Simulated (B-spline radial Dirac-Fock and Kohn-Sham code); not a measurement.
**X-ray scattering factor of Bh¹⁰³⁺**

System: Bh¹⁰³⁺, configuration 1s2 2s2 (predicted ground configuration).

Method: configuration-average Dirac-Fock orbitals. Computed with a radial B-spline solver. f₀ is the Fourier transform of the spherical electron density, S the Waller-Hartree incoherent function, and s = sin θ/λ.

| s (Å⁻¹) | f₀ | S |
| --- | --- | --- |
| 0 | 4.000 | 0.000 |
| 0.05 | 4.000 | 0.000 |
| 0.1 | 4.000 | 0.001 |
| 0.15 | 3.999 | 0.002 |
| 0.2 | 3.999 | 0.003 |
| 0.25 | 3.998 | 0.004 |
| 0.3 | 3.997 | 0.006 |
| 0.35 | 3.996 | 0.009 |
| 0.4 | 3.994 | 0.011 |
| 0.45 | 3.993 | 0.014 |
| 0.5 | 3.991 | 0.017 |
| 0.6 | 3.987 | 0.025 |
| 0.7 | 3.983 | 0.034 |
| 0.8 | 3.978 | 0.044 |
| 0.9 | 3.972 | 0.056 |
| 1 | 3.965 | 0.069 |
| 1.1 | 3.958 | 0.083 |
| 1.2 | 3.950 | 0.099 |
| 1.4 | 3.932 | 0.133 |
| 1.6 | 3.912 | 0.172 |
| 1.8 | 3.889 | 0.216 |
| 2 | 3.864 | 0.263 |
| 2.5 | 3.792 | 0.397 |
| 3 | 3.707 | 0.548 |
| 3.5 | 3.611 | 0.711 |
| 4 | 3.507 | 0.880 |
| 5 | 3.281 | 1.214 |
| 6 | 3.044 | 1.519 |

f₀ starts at the number of electrons, 4. The sum of ⟨r²⟩ over the electrons is 0.004757 bohr².
